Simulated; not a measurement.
Starting geometry of a relaxation: C3H3 (intended: SMILES [CH]1C=C1), flat, all ring bonds of one length, slightly longer.

```xyz
6

C      0.8646     0.0000     0.0000
C     -0.4386     0.7524     0.0000
C     -0.4386    -0.7524     0.0000
H      1.9740     0.0000     0.0000
H     -0.9807     1.6915     0.0000
H     -0.9807    -1.6915     0.0000
```
Charge 0, spin multiplicity 2.

Q: What does the optimisation end at, by r2SCAN/def2-TZVP, unrestricted?

A: After 7 energy evaluations the energy has fallen by 0.86 eV and the intended bonds are there. The end point (C2v): saddle of order 2, 661i, 515i cm⁻¹. The lowest imaginary mode moves mainly H6, H5.
Displaced along the imaginary mode, the structure relaxes by a further 0.139 eV and now the bonds are those of the previous point (now against before: sorted bond angles differing by up to 10°; C–C–C–H torsions 130/132/180° against 180°). The end point (C2): first-order saddle, 631i cm⁻¹. The lowest imaginary mode moves mainly H6, H5.
Pushed off the saddle, the structure relaxes by a further 0.133 eV and now the bonds are those of the previous point (now against before: C–C 1.31/1.46 against 1.36/1.50 Å; sorted bond angles differing by up to 10°; C–C–C–H torsions 114/179° against 130/132/180°). The end point (Cs): minimum.

Final geometry:
Bonds (Å): C1–C2 1.456, C1–C3 1.309, C1–H4 1.078, C2–C3 1.457, C2–H5 1.090, C3–H6 1.078; angles (°): C2–C1–C3 63.3, C2–C1–H4 148.2, C3–C1–H4 148.5, C1–C2–C3 53.4, C1–C2–H5 129.4, C3–C2–H5 129.5, C1–C3–C2 63.3, C1–C3–H6 148.5, C2–C3–H6 148.3.

At the end point <S²> = 0.76. Bonds are judged by distance (1.2 times the sum of covalent radii, 1.32 for bridging hydrogen, 1.5 where pieces are held stiffly; atoms across a flat four-ring of two O, N, S or halogen bridges, and doubly bridged s-block atoms, are not joined).
